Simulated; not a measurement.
`FB1BC1` + NH₃ → `NB1BC1` + H–F at 298.15 K and 1 bar (ligand exchange at a B–F bond).

Gas-phase electronic energies from the program, PBE0-D4/def2-TZVP geometries. CCSD(T)/CBS adds triple-zeta CCSD(T) − MP2 to the extrapolated MP2 energy (def2 sets, frozen cores). This one scheme is used for every species. Each species was taken in one conformer, which may not be the lowest.

```json
{"species": "`FB1BC1`", "CCSD(T)/CBS energy (Eh)": "-189.21287", "H − E (kJ/mol)": "126.4", "S (J/(mol·K))": "291.8"}
{"species": "NH₃", "CCSD(T)/CBS energy (Eh)": "-56.50880", "H − E (kJ/mol)": "100.5", "S (J/(mol·K))": "192.4"}
{"species": "`NB1BC1`", "CCSD(T)/CBS energy (Eh)": "-145.31902", "H − E (kJ/mol)": "193.0", "S (J/(mol·K))": "285.4"}
{"species": "H–F", "CCSD(T)/CBS energy (Eh)": "-100.39570", "H − E (kJ/mol)": "33.5", "S (J/(mol·K))": "173.6"}
```

H − E and S are ideal-gas, rigid-rotor, harmonic terms from PBE0-D4/def2-TZVP, for one conformer and one mirror image of each species. 1 Eh = 2625.50 kJ/mol, R = 8.31446 J/(mol·K).

**Question.** By hand: ΔE, ΔH, ΔS and ΔG.

**Answer.** ΔE = (-145.31902) + (-100.39570) − (-189.21287) − (-56.50880) = 0.00695 Eh = 18.2 kJ/mol. Δ(H − E) = 193.0 + 33.5 − 126.4 − 100.5 = -0.4, so ΔH = 17.8 kJ/mol. ΔS = 285.4 + 173.6 − 291.8 − 192.4 = -25.2 J/(mol·K). ΔG = 17.8 − 298.15 × (-25.2)/1000 = 25.3 kJ/mol.

**Question.** By hand: the equilibrium constant, and the temperature at which ΔG would vanish if ΔH and ΔS stayed fixed.

**Answer.** log₁₀ K = −ΔG/(RT ln 10) = -4.4. ΔH and −TΔS have one sign here, so there is no such temperature.

TΔS isn't small against ΔH here. A doubt of 5 kJ/mol in ΔE shifts log₁₀ K by 0.9 here. Other conformers and mirror images would add mixing entropy, several J/(mol·K) or more a flexible species. These are equilibria of isolated gas molecules and say nothing of rates. Largest T1 diagnostic: 0.013 (customary marks: 0.02 for closed shells, 0.045 for open ones).

Wall times of runs on species here (2 to 9 atoms): PBE0-D4/def2-TZVP relaxation (4 runs), 0.76 to 22 s each; PBE0-D4/def2-TZVP vibrational analysis (4 runs), 1.2 to 94 s each. They ran on 2 threads of AMD EPYC 7R13 or Arm Neoverse V1 (where recorded). Some hosts were shared with other jobs. The program was a development build.
